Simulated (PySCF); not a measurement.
# Computed structure and properties of Y(CH3)3

System: Y(CH3)3 (singlet); start: displaced along the imaginary mode (C3). Method: PySCF 2.14.0, RKS PBE0, Y def2-SVP with ECP28, C def2-SVP, H def2-SVP; non-relativistic Hamiltonian with scalar-relativistic core potentials where named; density fitting; no spin-orbit coupling.

Input of the relaxation:

```python
mol = gto.M(atom='''
Y      0.00000     0.00000    -0.04833
C      2.35921    -0.01120     0.09330
H      2.81785     0.38506    -0.84843
H      2.75990     0.64044     0.90850
H      2.80923    -1.02341     0.25000
C     -1.16991     2.04874     0.09330
H     -1.74239     2.24780    -0.84843
H     -1.93459     2.06992     0.90850
H     -0.51832     2.94457     0.25000
C     -1.18930    -2.03754     0.09330
H     -1.07545    -2.63286    -0.84843
H     -0.82531    -2.71036     0.90850
H     -2.29091    -1.92116     0.25000''',
    basis={'Y': 'def2-SVP', 'C': 'def2-SVP', 'H': 'def2-SVP'},
    ecp={'Y': 'def2-SVP'},
    charge=0, spin=0)
mf = dft.RKS(mol, xc='PBE0')
mf.grids.atom_grid = (50, 194)
mf = mf.density_fit()  # fitting sets: Y def2-universal-JKFIT, C def2-universal-JKFIT, H def2-universal-JKFIT
mf.conv_tol = 1e-08; mf.max_cycle = 55
mf.kernel(dm0)  # dm0: converged density of the start geometry
# quasi-Newton relaxation in Cartesian coordinates to a largest gradient under 0.00045 Eh/bohr, steps kept in the point group
```

Run from Python with OMP_NUM_THREADS=2; the lines above give its settings. Where DIIS fails, smearing, a level shift and second-order steps follow.
It took 2.3 min on 2 threads of AMD EPYC 7R43 64-Core Processor (Zen 3), on a shared host, from the converged density of the start.

Course of the relaxation:

```
step  energy above end (eV)  largest force component within the symmetry (eV/Å)
   0                 0.0795                                               0.352
   1                 0.0622                                               0.062
   2                 0.0591                                               0.073
   3                 0.0341                                               0.196
   4                 0.0322                                               0.327
   5                 0.0186                                               0.119
   6                 0.0144                                               0.130
   7                 0.0088                                               0.085
  15                 0.0023                                               0.067
  16                 0.0016                                               0.067
  17                 0.0007                                               0.050
  18                 0.0002                                               0.031
  19                 0.0000                                               0.016
  20                 0.0000                                               0.009
```
(The steps between are left out.)

Relaxed geometry (C3):

```xyz
13

Y     0.0000    0.0000   -0.6882
C     2.2227   -0.0089    0.0423
H     2.9544    0.3583   -0.7053
H     2.3360    0.6543    0.9225
H     2.5722   -1.0112    0.3572
C    -1.1037    1.9294    0.0423
H    -1.7875    2.3794   -0.7053
H    -1.7347    1.6959    0.9225
H    -0.4104    2.7331    0.3572
C    -1.1191   -1.9205    0.0423
H    -1.1669   -2.7377   -0.7053
H    -0.6013   -2.3502    0.9225
H    -2.1618   -1.7220    0.3572
```

```csv
contact,Å
Y1–C2 (CH3),2.340
Y1–C6 (CH3),2.340
Y1–C10 (CH3),2.340
```

On the finer grid (75, 302):

The HOMO is -6.24 eV. The LUMO is -1.66 eV, the dipole about the centre of mass is 3.89 D and the set of Mulliken populations of Y1 outside the core potential is s 2.47, p 6.17, d 1.19, f 0.06. The D3(BJ) dispersion energy (not in the energies) is -0.197 eV.

```csv
atom,Mulliken (e),Löwdin (e),spin (e)
Y1,1.10,0.64,0.00
C2,-0.55,-0.36,0.00
H3,0.05,0.04,0.00
H4,0.07,0.05,0.00
H5,0.07,0.05,0.00
C6,-0.55,-0.36,0.00
H7,0.05,0.04,0.00
H8,0.07,0.05,0.00
H9,0.07,0.05,0.00
C10,-0.55,-0.36,0.00
H11,0.05,0.04,0.00
H12,0.07,0.05,0.00
H13,0.07,0.05,0.00
```

On the grid (50, 194), as all that follows. Harmonic modes: a minimum within the noise of the softest modes; lowest 12 cm⁻¹ (negative: unstable), highest 3097 cm⁻¹, zero-point energy 2.685 eV.

Taking off one CH3 (charge -1, singlet; the rest: singlet) in vacuum, both parts rigid, costs 9.57 eV; the small basis without counterpoise inflates it. Most of it is the attraction of opposite charges; other ways to part are cheaper, and one spin state was tried for the rest.

Rigid scan of CH3 along the line from its metal:

(distance to C2 (Å), energy (eV)): (2.04, 0.608), (2.14, 0.237), (2.24, 0.052), (2.34, 0.000), (2.44, 0.042), (2.54, 0.148), (2.74, 0.475), (3.04, 1.081), (3.44, 1.876), (3.94, 2.700)

One start shape was tried, so this needn't be the lowest isomer.
